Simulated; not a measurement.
Cost against result

The pair of F⁻ (SMILES [F-], atom 1) and C3H6 (SMILES C1CC1, atoms 2–10), both closed shells, in one local arrangement (a lower one may exist), relaxed at PBE0-D4/def2-TZVPD:

| atom | x (Å) | y (Å) | z (Å) |
| --- | --- | --- | --- |
| F1 | 1.0688 | 0.1737 | -2.7374 |
| C2 | -0.4530 | 0.4339 | -0.3604 |
| C3 | 0.4490 | 0.3579 | 0.8338 |
| C4 | -0.3752 | -0.8329 | 0.4363 |
| H5 | -1.3591 | 1.0251 | -0.2527 |
| H6 | 0.0508 | 0.4173 | -1.3551 |
| H7 | 0.1732 | 0.8762 | 1.7481 |
| H8 | 1.5144 | 0.3276 | 0.6342 |
| H9 | 0.1326 | -1.6686 | -0.0321 |
| H10 | -1.2017 | -1.1100 | 1.0851 |

Interaction energies are counterpoise-corrected; the time is that of the whole pair.

Program: an electronic-structure code. Basis: as named in each row. Cores are frozen in the correlated methods. B3LYP uses VWN-RPA correlation. Extrapolation: Hartree–Fock as exp(−7.88 √X), correlation as X^−2.97.

Times are rough, for one single point on 4 threads of a shared host (Arm Neoverse V2).

The estimate by CCSD(T) at an estimated basis limit (MP2 extrapolated from triple and quadruple zeta, plus CCSD(T) − MP2 in triple zeta) is -11.01 kcal/mol.

```
   method        basis  time (s)  interaction energy (kcal/mol)  method less estimate
       HF       STO-3G   under 1                          -6.16                  4.85
   PBE-D4       STO-3G   under 1                           2.65                 13.66
    SPW92     def2-SVP   under 1                         -18.28                 -7.27
 B3LYP-D4        6-31G   under 1                         -14.63                 -3.62
   PBE-D4     def2-SVP   under 1                         -14.42                 -3.41
  PBE0-D4     def2-SVP   under 1                         -14.34                 -3.33
   PBE-D4  def2-TZVPPD         2                         -11.99                 -0.98
revPBE-D4  def2-TZVPPD         2                         -11.20                 -0.19
  BLYP-D4  def2-TZVPPD         2                         -10.89                  0.12
  PBE0-D4  def2-TZVPPD         2                         -11.85                 -0.84
 B3LYP-D4  def2-TZVPPD         2                         -11.20                 -0.19
 HSE06-D4  def2-TZVPPD         2                         -11.86                 -0.85
  wB97M-V     def2-SVP         2                         -12.71                 -1.70
  CCSD(T)     def2-SVP         2                          -9.83                  1.18
r2SCAN-D4  def2-TZVPPD         3                         -12.02                 -1.01
   B2PLYP  def2-TZVPPD         4                         -10.04                  0.97
  wB97X-V  def2-TZVPPD         6                         -10.59                  0.42
  wB97M-V  def2-TZVPPD         6                         -10.89                  0.12
   B97M-V  def2-TZVPPD         7                         -11.35                 -0.34
      MP2  def2-QZVPPD        17                         -10.47                  0.54
  CCSD(T)  def2-TZVPPD       110                         -10.29                  0.72
```

No T1 diagnostic of these runs exceeds 0.023.
